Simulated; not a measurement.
Values are calculated unless marked as measured or tabulated.
Ionisation of neutral francium, [Rn] 7s1, to [Rn] as the strength of local exchange is varied. Level of theory: scalar-relativistic Kohn-Sham, Slater X-alpha exchange (alpha = 2/3 is LDA exchange), no correlation, spin-polarised, spherical densities, finite nucleus; open shells are filled with parallel spins first (spin-orbit coupling, left out, can overturn this in heavy ions); Fermi nuclear charge, rms radius 5.6951 fm (a radial shooting solver on a logarithmic mesh with Libxc functionals).

| alpha | E(Fr) (hartree) | exchange (hartree) | IE (eV) | -e of the level emptied (eV) | <r> of it (bohr) |
|---|---|---|---|---|---|
| 0.605 | -24188.9826 | -367.9673 | 3.524 | 1.816 (7s) | 5.779 |
| 0.608 | -24190.8200 | -369.8202 | 3.535 | 1.827 (7s) | 5.770 |
| 0.667 | -24226.9847 | -406.3173 | 3.759 | 2.043 (7s) | 5.609 |
| 0.681 | -24235.5741 | -414.9934 | 3.813 | 2.096 (7s) | 5.572 |
| 0.797 | -24306.8616 | -487.1144 | 4.276 | 2.553 (7s) | 5.292 |
| 0.838 | -24332.1083 | -512.7050 | 4.445 | 2.723 (7s) | 5.202 |
| 0.912 | -24377.7420 | -559.0242 | 4.759 | 3.041 (7s) | 5.050 |
| 0.985 | -24422.8428 | -604.8832 | 5.077 | 3.368 (7s) | 4.911 |

NIST Atomic Spectra Database: 4.073 eV (measured). The Delta-SCF value meets it near alpha = 0.75.

Time and hardware: 16 timed runs behind this took 0.25 to 0.29 s of wall time each (median 0.27 s), on one thread (processor not recorded).
